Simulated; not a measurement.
Reactions of `F[CH](Cl)[GaH][Cl]`.

Calculated with an electronic-structure code (gas phase, PBE0-D4/def2-TZVP geometries, no zero-point term in ΔE). CCSD(T)/CBS is the MP2 limit (def2-TZVPP, def2-QZVPP) plus CCSD(T) − MP2 in def2-TZVPP, frozen cores. This one scheme is used for every species, atoms too. For atomizations the MP2-based limit and the directly extrapolated one differ by several kJ/mol either way, and by 10 to 25 for some Ge, Se and Sn compounds, so smaller differences from it don't rank the levels. Functionals use def2-TZVPP. No spin–orbit coupling; open shells (•) take unrestricted orbitals. Spin–orbit coupling would lower the free atoms: a little for C, Cl, F; clearly for Ga. Bonds to Ga, Se are less sure, by a few kJ/mol each and by 10 to 20 or more in all where they break to atoms, as the def2 sets lack core-valence functions. Scalar relativity is left out up to krypton. One conformer a species, not always the lowest.

```
                                                              reaction  CCSD(T)/CBS(def2) (eV)
`F[CH](Cl)[GaH][Cl]` + ethylmethylamine → `CC[N](C)[GaH][Cl]` + `FCCl`                       ?
           `F[CH](Cl)[GaH][Cl]` + `C[SeH]` → `C[Se][GaH][Cl]` + `FCCl`                   -1.44
                 `F[CH](Cl)[GaH][Cl]` + H₂S → `[SH][GaH][Cl]` + `FCCl`                   -1.26
    `F[CH](Cl)[GaH][Cl]` + `C=CCCl` → `C=C[CH2][GaH][Cl]` + `FC(Cl)Cl`                   -0.19
                `F[CH](Cl)[GaH][Cl]` + `BS` → `B[S][GaH][Cl]` + `FCCl`                       ?
           `F[CH](Cl)[GaH][Cl]` + `O=CO` → `O=COC(F)Cl` + `[Cl][GaH2]`                    0.40
                      `F[CH](Cl)[GaH][Cl]` → `[CH]F` + `[Cl][GaH][Cl]`                    2.06
             `F[CH](Cl)[GaH][Cl]` + `OCF` → `FCOC(F)Cl` + `[Cl][GaH2]`                    0.24
                   `F[CH](Cl)[GaH][Cl]` → C• + 2 Cl• + F• + Ga• + 2 H•                   21.98
          `F[CH](Cl)[GaH][Cl]` + `N=C=O` → `O=C=[N][GaH][Cl]` + `FCCl`                       ?
```

Problem. Fill in the missing values. (Estimate.)

Solution. Computed: `F[CH](Cl)[GaH][Cl]` + ethylmethylamine → `CC[N](C)[GaH][Cl]` + `FCCl`: -0.85 eV; `F[CH](Cl)[GaH][Cl]` + `BS` → `B[S][GaH][Cl]` + `FCCl`: -1.13 eV; `F[CH](Cl)[GaH][Cl]` + `N=C=O` → `O=C=[N][GaH][Cl]` + `FCCl`: -1.15 eV.

Largest T1 diagnostic: 0.018, for `N=C=O`.

Wall-clock times of runs on species here (3 to 15 atoms): PBE0-D4/def2-TZVPP single point (22 runs), 0.25 to 11 s each on 2 to 4 threads, plus one NVIDIA H100 GPU for one of the runs; MP2/def2-QZVPP single point (14 runs), 4.3 to 35 s each on 2 to 4 threads, plus one NVIDIA H100 GPU for 2 of the runs; CCSD(T)/def2-TZVPP single point (22 runs), 0.3 s to 5.1 min each on 2 to 4 threads, plus one NVIDIA H100 GPU for 3 of the runs; PBE0-D4/def2-TZVP vibrational analysis (21 runs), 2.9 s to 3.9 min each on 2 to 4 threads, plus one NVIDIA H100 GPU for one of the runs. They ran on various AMD EPYC, Arm Neoverse and Intel Xeon processors (where recorded). Some hosts and some GPUs were shared, so the times are rough. The program was a development build.
